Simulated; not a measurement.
Results of a calculation; reference values are marked as such.
Neutral berkelium, 97 electrons, occupied as [Rn] 5f9 7s2.

Level of theory: Dirac Kohn-Sham, BLYP, spin-unpolarised, spherical densities, point nucleus; open shells fill j = l - 1/2 first (a radial shooting solver on a logarithmic mesh with Libxc functionals).

Energy parts (hartree):
part                       energy
total                 -32230.6452
kinetic                40879.3284
electron-nucleus      -84506.0311
Hartree                11926.7288
exchange-correlation    -530.6714

Orbitals (lengths in bohr, moments of r in powers of bohr; r(max) is where P^2 peaks):
[
 {"orbital": "1s1/2", "occ.": "2", "eigenvalue (hartree)": "-4851.631", "r(max)": "0.007332"},
 {"orbital": "2s1/2", "occ.": "2", "eigenvalue (hartree)": "-924.6581", "r(max)": "0.04463"},
 {"orbital": "2p1/2", "occ.": "2", "eigenvalue (hartree)": "-892.7032", "r(max)": "0.03136"},
 {"orbital": "2p3/2", "occ.": "4", "eigenvalue (hartree)": "-708.8192", "r(max)": "0.04098"},
 {"orbital": "3s1/2", "occ.": "2", "eigenvalue (hartree)": "-237.2409", "r(max)": "0.1264"},
 {"orbital": "3p1/2", "occ.": "2", "eigenvalue (hartree)": "-222.7921", "r(max)": "0.1167"},
 {"orbital": "3p3/2", "occ.": "4", "eigenvalue (hartree)": "-179.8278", "r(max)": "0.1356"},
 {"orbital": "3d3/2", "occ.": "4", "eigenvalue (hartree)": "-157.5905", "r(max)": "0.1038"},
 {"orbital": "3d5/2", "occ.": "6", "eigenvalue (hartree)": "-149.1614", "r(max)": "0.1088"},
 {"orbital": "4s1/2", "occ.": "2", "eigenvalue (hartree)": "-62.22394", "r(max)": "0.2806"},
 {"orbital": "4p1/2", "occ.": "2", "eigenvalue (hartree)": "-55.62898", "r(max)": "0.2762"},
 {"orbital": "4p3/2", "occ.": "4", "eigenvalue (hartree)": "-44.12962", "r(max)": "0.3124"},
 {"orbital": "4d3/2", "occ.": "4", "eigenvalue (hartree)": "-33.83385", "r(max)": "0.2993"},
 {"orbital": "4d5/2", "occ.": "6", "eigenvalue (hartree)": "-31.76345", "r(max)": "0.3094"},
 {"orbital": "4f5/2", "occ.": "6", "eigenvalue (hartree)": "-18.20052", "r(max)": "0.2598"},
 {"orbital": "4f7/2", "occ.": "8", "eigenvalue (hartree)": "-17.63728", "r(max)": "0.2642"},
 {"orbital": "5s1/2", "occ.": "2", "eigenvalue (hartree)": "-14.07966", "r(max)": "0.5749"},
 {"orbital": "5p1/2", "occ.": "2", "eigenvalue (hartree)": "-11.42208", "r(max)": "0.5885"},
 {"orbital": "5p3/2", "occ.": "4", "eigenvalue (hartree)": "-8.52745", "r(max)": "0.6617"},
 {"orbital": "5d3/2", "occ.": "4", "eigenvalue (hartree)": "-4.67283", "r(max)": "0.7052"},
 {"orbital": "5d5/2", "occ.": "6", "eigenvalue (hartree)": "-4.24313", "r(max)": "0.7286"},
 {"orbital": "5f5/2", "occ.": "6", "eigenvalue (hartree)": "-0.14004", "r(max)": "0.8908"},
 {"orbital": "5f7/2", "occ.": "3", "eigenvalue (hartree)": "-0.08719", "r(max)": "0.9100"},
 {"orbital": "6s1/2", "occ.": "2", "eigenvalue (hartree)": "-1.97664", "r(max)": "1.213"},
 {"orbital": "6p1/2", "occ.": "2", "eigenvalue (hartree)": "-1.20316", "r(max)": "1.320"},
 {"orbital": "6p3/2", "occ.": "4", "eigenvalue (hartree)": "-0.75982", "r(max)": "1.536"},
 {"orbital": "6d3/2", "occ.": "0", "eigenvalue (hartree)": "-0.03869", "r(max)": "2.337"},
 {"orbital": "6d5/2", "occ.": "0", "eigenvalue (hartree)": "-0.02446", "r(max)": "2.567"},
 {"orbital": "7s1/2", "occ.": "2", "eigenvalue (hartree)": "-0.14172", "r(max)": "3.315"},
 {"orbital": "7p1/2", "occ.": "0", "eigenvalue (hartree)": "-0.04493", "r(max)": "4.457"}
]

The highest occupied level is 5f7/2 at -2.373 eV. For comparison, the ionisation energy in NIST's Atomic Spectra Database is 6.198 eV (measured). In exact Kohn-Sham theory the highest level is minus the ionisation energy, but local and semilocal functionals leave it too shallow, through self-interaction and a potential that decays too fast; potentials with the right tail come closer. The density falls to 0.001 e/bohr^3 at r = 5.11 bohr. Summed over all electrons, <r^2> = 92.93 bohr^2, which gives a Langevin (diamagnetic) susceptibility term of -73.6 x 10^-6 cm^3/mol.

Beside tabulated values, note that spin-unpolarised runs miss the spin-polarisation part of the exchange energy of open shells.

Time and hardware: the calculation behind this needed 0.43 s of wall time on one thread (processor not recorded).
